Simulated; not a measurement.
The moscovium ion Mc0.25+, 114.75 electrons, occupied as [Rn] 5f14 6d(up 5, down 4.75) 7s2 7p3 (fractional occupations, a model configuration).

Calculated with a radial shooting solver on a logarithmic mesh with Libxc functionals: scalar-relativistic Kohn-Sham, BLYP, spin-polarised, spherical densities, finite nucleus; open shells are filled with parallel spins first (spin-orbit coupling, left out, can overturn this in heavy ions); Fermi nuclear charge, rms radius 6.1 fm (estimated from 0.836 A^(1/3) + 0.57 fm).

Energy parts (hartree):
total: -50428.1140
kinetic: 68435.0731
electron-nucleus: -135884.3379
Hartree: 17741.3422
exchange-correlation: -720.1914

Orbitals (lengths in bohr, moments of r in powers of bohr):
orbital  occ.  eigenvalue (hartree)      <r^2>
1s up       1             -7602.330  0.0001275
1s down     1             -7602.329  0.0001275
2s up       1             -1569.210   0.001846
2s down     1             -1569.210   0.001846
2p up       3             -1154.846   0.001988
2p down     3             -1154.844   0.001988
3s up       1             -423.6087    0.01210
3s down     1             -423.6079    0.01210
3p up       3             -313.5148    0.01490
3p down     3             -313.5141    0.01490
3d up       5             -250.4438    0.01282
3d down     5             -250.4429    0.01282
4s up       1             -122.8873    0.05397
4s down     1             -122.8862    0.05397
4p up       3             -87.31699    0.06976
4p down     3             -87.31590    0.06976
4d up       5             -63.35710    0.07539
4d down     5             -63.35591    0.07539
4f up       7             -41.62429    0.06765
4f down     7             -41.62315    0.06765
5s up       1             -32.95663     0.2060
5s down     1             -32.95432     0.2060
5p up       3             -21.02982     0.2808
5p down     3             -21.02774     0.2808
5d up       5             -12.20868     0.3577
5d down     5             -12.20631     0.3576
6s up       1              -6.58100     0.8254
6s down     1              -6.57467     0.8252
5f up       7              -4.20486     0.4973
5f down     7              -4.20144     0.4970
6p up       3              -3.24884      1.294
6p down     3              -3.24074      1.292
6d up       5              -0.88742      2.464
6d down  4.75              -0.87062      2.420
7s up       1              -0.76659      4.710
7s down     1              -0.73015      4.623
7p up       3              -0.23312      11.16
7p down     0              -0.18643      11.86

The highest occupied level is 7p up at -6.344 eV. Summed over all electrons, <r^2> = 91.17 bohr^2, which gives a Langevin (diamagnetic) susceptibility term of -72.2 x 10^-6 cm^3/mol. The electron density at the nucleus is 5.387e+07 e/bohr^3 (large components only).

Timing: the run behind this took 0.36 s (wall time) on one thread (processor not recorded).
